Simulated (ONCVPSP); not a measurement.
Hardness and transferability of assorted potentials

Generated with ld1.x 7.5 (TM, RRKJ, ultrasoft, PAW), atompaw 4.2 or ONCVPSP 4.0.1. The cutoff is in Ry: for ld1.x and atompaw files where the sum of valence levels is converged to 10 mRy in a Bessel basis, for ONCV files where the hardest occupied wave has 1 mHa per electron of residual kinetic energy. The error is the largest all-electron minus pseudo excitation energy over each file’s own test configurations (ionisations up to +4, promotions, holes and added fractions of an electron), all of which were solved. The labels leave out finer settings (local radius, basis sizes, second energies), which also bear on the numbers. Spin-polarised tests are not counted. The rows are a selection from randomly drawn settings: files with unsolved tests, undetermined cutoffs or missed reference levels are left out.

A true bound ghost makes a file unfit for plane-wave use even where its test errors are small: the radial tests pick states by their node count and pass the ghost by.

| element | potential | cutoff (Ry) | largest error (meV) | bound ghosts |
| --- | --- | --- | --- | --- |
| Mg | ONCV, PBEsol, non-relativistic, rc 1.20/1.20/1.05 (spd), local smoothed, core correction yes, reference 2s2 2p6 3s2, qcut 9.5/10.8/10, projectors 2/1/2 | 109 | -73 | none |
| Br | ONCV, PBE, fully relativistic, rc 0.80/1.00/1.10 (spd), local smoothed, core correction yes, reference 3s2 3p6 3d10 4s2 4p4, qcut 15/17.1/14.9, projectors 2/2/2 | 197 | +476 | none |
| Kr | ONCV, LDA (Perdew-Wang 92), scalar-relativistic, rc 1.35/1.55/1.55 (spd), local smoothed, core correction no, reference 4s2 4p3, qcut 4.3/6.1/6, projectors 1/1/3 | 145 | +121 | s, d |
| Rn | ONCV, BLYP, fully relativistic, rc 1.30/1.15/1.00 (spd), local smoothed, core correction yes, reference 5s2 5p6 5d10 6s2 6p4, qcut 11.2/10.4/9.4, projectors 2/3/1 | 106 | -4.3 | none |
| Ra | ONCV, PBEsol, scalar-relativistic, rc 2.60/4.00/3.50 (spd), local smoothed, core correction yes, reference 6s2 6p6 7s1.75 7p0.25, qcut 4.5/4.1/3.1, projectors 2/3/2 | 14 | -36 | none |
| U | ONCV, LDA (Perdew-Wang 92), scalar-relativistic, rc 2.75/2.70/4.00/1.55 (spdf), local f, core correction yes, reference 5f3 6s2 6p6 6d1.5 7s1.5, qcut 4.4/4.5/4.6/10.4, projectors 3/1/2/0 | 86 | -52 | s, p |

**Question.** Fill in the row for Fe: ONCV, PBE, fully relativistic, rc 1.30/0.85/1.55 (spd), local smoothed, core correction no, reference 3s2 3p6 3d6 4s1, qcut 9.8/8.1/9, projectors 2/2/2.

**Answer.** cutoff 161 Ry, largest error +53 meV, bound ghosts: none.

**Question.** Fill in the row for Pt: ONCV, PBEsol, scalar-relativistic, rc 1.15/1.05/1.80/1.70 (spdf), local smoothed, core correction yes, reference 5s2 5p6 5d7, qcut 6.3/8.1/7.2/7.1, projectors 3/1/2/2.

**Answer.** cutoff 325 Ry, largest error +67 meV, bound ghosts: none.

**Question.** Fill in the row for W: ONCV, PW91, scalar-relativistic, rc 2.70/2.50/2.60 (spd), local smoothed, core correction yes, reference 5d4 6s2, qcut 2.5/2.8/7.2, projectors 2/2/2.

**Answer.** cutoff 27 Ry, largest error -62 meV, bound ghosts: s.

Time and hardware: 9 timed runs behind this needed 3.4 to 9.6 s of wall time each (median 7.2 s), on one thread (processor not recorded).
